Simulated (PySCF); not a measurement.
CH7NOSi2, SMILES C1N[SiH2]O[SiH2]1. Heavy atoms are numbered as in [CH2:1]1[NH:2][SiH2:3][O:4][SiH2:5]1. Hydrogens are named by the atom that carries them.

The structure is a stationary point at TPSSh-D3(BJ)/def2-SVP. The structure was generated by enumeration, and PubChem lists no compound with its InChIKey, so it may never have been made. One conformer was computed; it need not be the lowest.

All values below come from PBE/def2-TZVP run with PySCF.

ESP charges are fitted to the potential on shells at 1.4 to 2.0 van der Waals radii. Atomic charges (e), one atom of each kind:

```tsv
atom	ESP fit	Mulliken	meta-Löwdin
C1 (CH2)	-0.15	-0.24	-0.36
N2 (NH)	-0.54	-0.39	-0.58
Si3 (SiH2)	0.51	0.41	0.91
O4	-0.36	-0.39	-0.78
Si5 (SiH2)	0.43	0.35	0.81
H on C1	0.09	0.11	0.12
H on N2	0.31	0.20	0.23
H on Si3	-0.10	-0.04	-0.12
H on Si5	-0.08	-0.04	-0.11
```

Give the Mayer and Wiberg (Löwdin basis) orders of the bonds. (An estimate is asked for; the answer gives what the named calculation found.)


```csv
bond,Mayer,Wiberg
C1–N2,1.00,1.37
N2–Si3,1.17,1.42
Si3–O4,1.13,1.51
C1–Si5,0.98,1.10
O4–Si5,1.15,1.52
```
